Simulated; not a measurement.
Q: Charge is removed step by step from the 3p down level of the nickel ion Ni2+, starting from [Ne] 3s2 3p(up 3, down 3) 3d8. Calculated with a radial shooting solver on a logarithmic mesh with Libxc functionals: non-relativistic Kohn-Sham, PBE, spin-polarised, spherical densities, point nucleus; open shells are filled with parallel spins first. At the starting occupation the eigenvalue is -89.021 eV. Estimate the energy to remove one whole electron from this level, the eigenvalue at the end, and how far E(n) bends from a straight line.

A: Delta-SCF 98.666 eV; final eigenvalue -108.72 eV; the deviation from the straight line is -2.465 eV at 0.5 electron removed, the largest on the grid computed. Slater's transition state (half an electron removed) gives 98.564 eV. Integrating minus the eigenvalue over the occupation (Janak's theorem) gives 98.666 eV. The mean slope of the eigenvalue, de/dn, is 19.7 eV per electron.

Timing: 5 timed runs behind this needed 0.12 to 0.13 s of wall time each (median 0.12 s), on one thread (processor not recorded).
